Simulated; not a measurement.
The numbers below are computed, except where a source is named.
The argon ion Ar2+, configuration [Ne] 3s2 3p4.

Code: a radial shooting solver on a logarithmic mesh with Libxc functionals. Model: Dirac Kohn-Sham, PBEsol, spin-unpolarised, spherical densities, finite nucleus; open shells fill j = l - 1/2 first; Fermi nuclear charge, rms radius 3.4274 fm.

Energy parts (eV):
total: -14336.354
kinetic: 14422.618
electron-nucleus: -33799.249
Hartree: 5834.387
exchange-correlation: -794.110

Orbitals (lengths in bohr, moments of r in powers of bohr; <r^-3> diverges for s and p1/2; r(max) is where P^2 peaks; r(90%) holds 90 % of the orbital's charge):
| orbital | occ. | eigenvalue (eV) | r(90%) | <r^-3> | <r^2> | r(max) |
|---|---|---|---|---|---|---|
| 1s1/2 | 2 | -3145.994 | 0.153 | - | 0.009907 | 0.05611 |
| 2s1/2 | 2 | -326.3475 | 0.647 | - | 0.2036 | 0.3389 |
| 2p1/2 | 2 | -261.1464 | 0.621 | - | 0.1747 | 0.2794 |
| 2p3/2 | 4 | -258.9106 | 0.625 | 125.4 | 0.1768 | 0.2813 |
| 3s1/2 | 2 | -50.4197 | 1.99 | - | 2.035 | 1.149 |
| 3p1/2 | 2 | -35.4931 | 2.24 | - | 2.503 | 1.226 |
| 3p3/2 | 2 | -35.2696 | 2.25 | 12.63 | 2.525 | 1.232 |

The highest occupied level is 3p3/2 at -35.270 eV. Summed over all electrons, <r^2> = 15.61 bohr^2, which gives a Langevin (diamagnetic) susceptibility term of -12.4 x 10^-6 cm^3/mol. The electron density at the nucleus is 4328 e/bohr^3. The density falls to 0.001 e/bohr^3 at r = 3.19 bohr. For comparison, the ionisation energy in NIST's Atomic Spectra Database is 40.74 eV (semi-empirical). In exact Kohn-Sham theory the highest level is minus the ionisation energy, but local and semilocal functionals leave it too shallow, through self-interaction and a potential that decays too fast; potentials with the right tail come closer.

Beside tabulated values, note that spin-unpolarised runs miss the spin-polarisation part of the exchange energy of open shells.

Run time: the run behind this took 0.06 s of wall time on one thread (processor not recorded).
